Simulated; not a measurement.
Consider the formal exchange of groups at a Te–C bond: `OC[Te][GeH3]` + `C=COCC` → `C[Te][GeH3]` + `C=COCCO`.

Isolated molecules relaxed with PBE0-D4/def2-TZVP; ΔE leaves out vibrations. CCSD(T)/CBS is the MP2 limit (def2-TZVPP, def2-QZVPP) plus CCSD(T) − MP2 in def2-TZVPP, frozen cores. Functionals use def2-TZVPP. B3LYP here is the variant with VWN-RPA as its local correlation; programs differ in this. def2 core potentials past Kr. For Ge, Te outer-core shells are correlated without core-valence functions, which leaves a few kJ/mol of doubt a bond. Scalar relativity is left out up to krypton. Each species was taken in one conformer, which may not be the lowest.

(1) Is it downhill or uphill in electronic energy at CCSD(T)/CBS, and by how much? (Estimate.)

(2) What do these levels give: r2SCAN-D4, PBE0-D4, B3LYP-D4, ωB97M-V, B2PLYP, PBE, B3LYP, HF/def2-TZVPP, MP2/def2-TZVPP, CCSD(T)/def2-TZVPP, HF/def2-QZVPP, MP2/CBS(def2)? (Estimate.)

Largest T1 diagnostic among the species: 0.012.

Answers

(1) Computed: Downhill: ΔE = -0.12 eV.

(2) The calculation gave: r2SCAN-D4 -0.06, PBE0-D4 -0.08, B3LYP-D4 -0.08, ωB97M-V -0.13, B2PLYP -0.10, PBE -0.03, B3LYP -0.08, HF/def2-TZVPP -0.21, MP2/def2-TZVPP -0.12, CCSD(T)/def2-TZVPP -0.14, HF/def2-QZVPP -0.21, MP2/CBS(def2) -0.11 eV.

In def2-TZVPP, CCSD(T) changes the Hartree–Fock value by +0.07 eV (the triples alone add +0.02 eV) and MP2 changes it by +0.08 eV. From PBE to PBE0 (25 % exact exchange), in def2-TZVPP and without D4, ΔE moves by −0.06 eV.

Wall-clock times of runs on species here (9 to 14 atoms): PBE0-D4/def2-TZVPP single point (4 runs), 1.7 to 2.7 s each on 2 to 4 threads, plus one NVIDIA H100 GPU for one of the runs; PBE0-D4/def2-TZVP vibrational analysis (2 runs), 1.7 to 2.7 min each on 4 threads. They ran on various AMD EPYC and Arm Neoverse processors. The hosts and some GPUs were shared, so the times are rough. The program was a development build.
